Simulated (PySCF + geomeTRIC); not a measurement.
Calculation: BP86-D3(BJ)/def2-SVP in PySCF + geomeTRIC. fastk is a local helper that only speeds up exchange builds. No frequencies were computed at this level; a stability line speaks of the orbitals, not of the geometry.

```python
import json, numpy as np
from pyscf import gto, dft
from fastk import lowrank_exchange
atoms = """
Mo     0.053312    -0.293211    -0.125226
O      1.749746     0.713208    -2.517673
C      1.126262     0.377455    -1.633676
O      2.654089    -0.766565     1.495497
C      1.701567    -0.564591     0.916880
O     -0.441599     2.526593     1.030886
C     -0.258705     1.483842     0.603327
O     -1.563987    -1.753354     2.080888
C     -0.980024    -1.190815     1.290032
O     -2.469865    -0.263016    -1.927351
C     -1.555771    -0.245115    -1.258781
"""
def scf(charge, spin, dm0=None):
    mol = gto.M(atom=atoms, basis='def2-svp', ecp={'Mo': 'def2-svp'}, charge=charge, spin=spin, verbose=3, max_memory=15120)
    mf = dft.KS(mol, xc='bp86').density_fit(auxbasis="def2-universal-jkfit")
    mf.disp = 'd3bj'
    mf.grids.level = 3
    mf.conv_tol = 1e-8
    mf.max_cycle = 120
    mf.level_shift = 0.25
    mf.kernel(dm0)
    if not mf.converged:
        mf = mf.newton().run(mf.mo_coeff, mf.mo_occ).undo_soscf()
    return mf
mf = scf(0, 0)
from pyscf.geomopt.geometric_solver import kernel as optimize
path = []
done, mol = optimize(mf, maxsteps=120, assert_convergence=False, callback=lambda env: path.append((env["energy"], bool(env["g_scanner"].converged))))
res = dict(converged=bool(done and path[-1][1]), energy=path[-1][0], path=[e for e, c in path], xyz=mol.atom_coords(unit="Angstrom").tolist(), nao=mol.nao)
json.dump(res, open("result.json", "w"))
```

Output:

```
converged SCF energy = -634.67103389397
Geometry optimization cycle 1
converged SCF energy = -634.671033888464
cycle 1: E = -634.671033888  dE = -634.671  norm(grad) = 0.164544
Geometry optimization cycle 2
converged SCF energy = -634.691462025844
cycle 2: E = -634.691462026  dE = -0.0204281  norm(grad) = 0.0361275
Geometry optimization cycle 3
converged SCF energy = -634.692386779696
cycle 3: E = -634.69238678  dE = -0.000924754  norm(grad) = 0.00629267
Geometry optimization cycle 4
converged SCF energy = -634.692927786652
cycle 4: E = -634.692927787  dE = -0.000541007  norm(grad) = 0.0148596
Geometry optimization cycle 5
converged SCF energy = -634.69325028513
cycle 5: E = -634.693250285  dE = -0.000322498  norm(grad) = 0.0144929
Geometry optimization cycle 6
converged SCF energy = -634.693339415703
cycle 6: E = -634.693339416  dE = -8.91306e-05  norm(grad) = 0.00508119
Geometry optimization cycle 7
converged SCF energy = -634.693346507629
cycle 7: E = -634.693346508  dE = -7.09193e-06  norm(grad) = 0.00200423
Geometry optimization cycle 8
converged SCF energy = -634.693363760762
cycle 8: E = -634.693363761  dE = -1.72531e-05  norm(grad) = 0.000466885
Geometry optimization cycle 9
converged SCF energy = -634.693363957398
cycle 9: E = -634.693363957  dE = -1.96637e-07  norm(grad) = 0.000202807
Geometry optimization cycle 10
converged SCF energy = -634.693364099974
cycle 10: E = -634.6933641  dE = -1.42575e-07  norm(grad) = 0.000247762
<class 'geometric.internal.Distance'> : 10
<class 'geometric.internal.Angle'> : 3
<class 'geometric.internal.LinearAngle'> : 14
<class 'geometric.internal.OutOfPlane'> : 6
<class 'geometric.internal.TranslationX'> : 1
<class 'geometric.internal.TranslationY'> : 1
<class 'geometric.internal.TranslationZ'> : 1
<class 'geometric.internal.RotationA'> : 1
<class 'geometric.internal.RotationB'> : 1
<class 'geometric.internal.RotationC'> : 1
Step    0 : Gradient = 4.961e-02/6.769e-02 (rms/max) Energy = -634.6710338885
Step    1 : Displace = 1.008e-01/1.304e-01 (rms/max) Trust = 1.000e-01 (=) Grad = 1.089e-02/1.806e-02 (rms/max) E (change) = -634.6914620258 (-2.043e-02) Quality = 0.789
Step    2 : Displace = 2.517e-02/4.081e-02 (rms/max) Trust = 1.414e-01 (+) Grad = 1.897e-03/3.815e-03 (rms/max) E (change) = -634.6923867797 (-9.248e-04) Quality = 1.371
Step    3 : Displace = 3.380e-02/4.495e-02 (rms/max) Trust = 2.000e-01 (+) Grad = 4.480e-03/6.372e-03 (rms/max) E (change) = -634.6929277867 (-5.410e-04) Quality = 1.360
Step    4 : Displace = 3.580e-02/4.860e-02 (rms/max) Trust = 2.828e-01 (+) Grad = 4.370e-03/6.846e-03 (rms/max) E (change) = -634.6932502851 (-3.225e-04) Quality = 1.315
Step    5 : Displace = 2.529e-02/3.568e-02 (rms/max) Trust = 3.000e-01 (+) Grad = 1.532e-03/2.542e-03 (rms/max) E (change) = -634.6933394157 (-8.913e-05) Quality = 0.821
Step    6 : Displace = 1.728e-02/2.897e-02 (rms/max) Trust = 3.000e-01 (=) Grad = 6.043e-04/1.040e-03 (rms/max) E (change) = -634.6933465076 (-7.092e-06) Quality = 0.200
Step    7 : Displace = 9.414e-03/1.479e-02 (rms/max) Trust = 8.639e-03 (-) Grad = 1.408e-04/2.160e-04 (rms/max) E (change) = -634.6933637608 (-1.725e-05) Quality = 1.019
Step    8 : Displace = 1.620e-03/2.895e-03 (rms/max) Trust = 1.222e-02 (+) Grad = 6.115e-05/1.081e-04 (rms/max) E (change) = -634.6933639574 (-1.966e-07) Quality = 0.177
Step    9 : Displace = 8.283e-04/1.698e-03 (rms/max) Trust = 8.101e-04 (-) Grad = 7.470e-05/1.328e-04 (rms/max) E (change) = -634.6933641000 (-1.426e-07) Quality = 0.174
Converged! =D
```

Cost: roughly 6 core-minutes.
